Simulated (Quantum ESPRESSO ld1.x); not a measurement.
All-electron atom: At8+ in [Xe] 4f14 5d9 (the NIST ground configuration). Calculated with ld1.x of Quantum ESPRESSO 7.5: Dirac Kohn-Sham, LDA (Slater exchange, VWN5 correlation), spin-unpolarised, spherical densities, point nucleus; open shells fill j = l - 1/2 first.

Normalised radial functions P(r) = r R(r) (large component), r in bohr:

r,6p1/2
0.002948,0.0227
0.003405,0.0266
0.003963,0.0316
0.004577,0.0372
0.005286,0.0437
0.006105,0.0515
0.007107,0.0610
0.008208,0.0715
0.009479,0.0834
0.01095,0.0966
0.01274,0.1119
0.01472,0.1271
0.017,0.1423
0.01963,0.1563
0.02285,0.1682
0.02639,0.1743
0.03048,0.1730
0.03548,0.1604
0.04098,0.1351
0.04733,0.0948
0.05466,0.0395
0.06363,-0.0323
0.07349,-0.1065
0.08487,-0.1760
0.09801,-0.2268
0.1141,-0.2432
0.1318,-0.2104
0.1522,-0.1260
0.1772,0.0092
0.2046,0.1553
0.2363,0.2808
0.2729,0.3443
0.3177,0.3097
0.3669,0.1736
0.4237,-0.0375
0.4894,-0.2694
0.5697,-0.4607
0.6579,-0.5254
0.7598,-0.4408
0.8775,-0.2128
1.022,0.1309
1.18,0.4749
1.363,0.7539
1.586,0.9084
1.832,0.8971
2.116,0.7565
2.443,0.5467
2.844,0.3259
3.285,0.1668
3.794,0.0704
4.381,0.0239
5.101,0.0058
5.891,0.0011

6p1/2 (empty): eigenvalue -94.992 eV, 4 radial nodes at r = 0.0596, 0.176, 0.414, 0.967 bohr, <r> = 1.77 bohr, 90 % of the charge inside 2.48 bohr.

Cost: the calculation behind this needed 2 s on one thread (processor not recorded).
